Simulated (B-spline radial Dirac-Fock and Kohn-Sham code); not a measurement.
## M4 emission of No⁺

System: nobelium as No⁺, configuration [Rn] 5f14 6d1 (not the ground configuration).

These are calculated numbers from a radial finite-basis atomic code; the model is independent-particle rates on relativistic LDA orbitals of the hole state (multipoles up to L = 3, Coulomb Auger matrix elements, transition energies from Dirac-Fock).

| line | multipole | energy (eV) | width (meV) | share (%) |
| --- | --- | --- | --- | --- |
| Mζ2 | E1 | 3135.5 | 14.3 | 3.91 |
| M4-N3 | E1 | 3557.0 | 1.07 | 0.291 |
| Mβ | E1 | 4384.9 | 310 | 84.7 |
| M4-O2 | E1 | 4624.8 | 3.56 | 0.973 |
| M4-O3 | E1 | 4733.5 | 0.268 | 0.0732 |
| M4-P2 | E1 | 4990.6 | 0.586 | 0.160 |
| M4-O6 | E1 | 5024.2 | 36.1 | 9.85 |

The listed lines hold 100.0 % of the radiative rate. The radiative width is 0.366 eV in the length form and 0.369 eV in the velocity form; the two differ because the transition energies are not eigenvalue differences of the potential that gave the orbitals.
